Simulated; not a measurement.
Reaction (hydrogenolysis of a C–Al bond): `F[C@H]1C[C@@H]1[AlH2]` + H₂ → `FC1CC1` + `[AlH3]`

Computed with an electronic-structure code on PBE0-D4/def2-TZVP structures; ΔE is electronic, products minus reactants. CCSD(T)/CBS is the MP2 limit (def2-TZVPP, def2-QZVPP) plus CCSD(T) − MP2 in def2-TZVPP, frozen cores. This one scheme is used for every species. DFT in def2-TZVPP. B3LYP here is the variant with VWN-RPA as its local correlation; programs differ in this. HSE06 is defined as in plane-wave codes.

| level | ΔE (kcal/mol) | difference from CCSD(T)/CBS |
| --- | --- | --- |
| PBE-D4 | -1.6 | 0.6 |
| B3LYP-D4 | -3.2 | -1.0 |
| r2SCANh-D4 | -2.1 | 0.1 |
| HSE06-D4 | -2.9 | -0.7 |
| BHLYP-D4 | -4.7 | -2.5 |
| ωB97M-V | -3.0 | -0.8 |
| PBE | -2.8 | -0.6 |
| BLYP | -4.4 | -2.2 |
| r2SCAN | -2.0 | 0.2 |
| r2SCANh | -2.5 | -0.3 |
| HSE06 | -4.0 | -1.8 |
| CAM-B3LYP | -5.6 | -3.4 |
| CCSD(T)/def2-SVP | -4.8 | -2.6 |
| HF/def2-TZVPP | -9.9 | -7.7 |
| SCS-MP2/def2-TZVPP | -3.0 | -0.8 |
| MP2/def2-QZVPP | -0.7 | 1.5 |
| CCSD(T)/CBS | -2.2 | 0 |

Largest T1 diagnostic among the species: 0.010.

At CCSD(T), def2-SVP lies −2.6 kcal/mol from the extrapolated value and def2-TZVPP −0.8 kcal/mol. In def2-TZVPP, CCSD(T) changes the Hartree–Fock value by +6.9 kcal/mol (the triples alone add +1.4 kcal/mol) and MP2 changes it by +8.7 kcal/mol. The D4 term adds +2.0 kcal/mol with B3LYP and +1.1 kcal/mol with PBE0; it sums over pairs of atoms, weighted by their polarisabilities, and B3LYP, whose exchange is more repulsive, gets the larger term.

CCSD(T)/CBS has its own doubt, a few kJ/mol and more with outer-core shells, so smaller differences from it don't rank the levels.

Wall times of runs on species here (2 to 11 atoms): CCSD(T)/def2-SVP single point (4 runs), 0.1 to 2.5 s each on 2 to 4 threads; HSE06-D4/def2-TZVPP single point (2 runs), 0.4 to 2.8 s each on 2 threads; wB97M-V/def2-TZVPP single point (4 runs), 0.15 to 10 s each on 2 to 4 threads; PBE0-D4/def2-TZVP vibrational analysis (4 runs), 0.15 s to 1.7 min each on 2 to 4 threads. The processor was Arm Neoverse V2 (where recorded). Some hosts were shared with other jobs. The program was a development build.
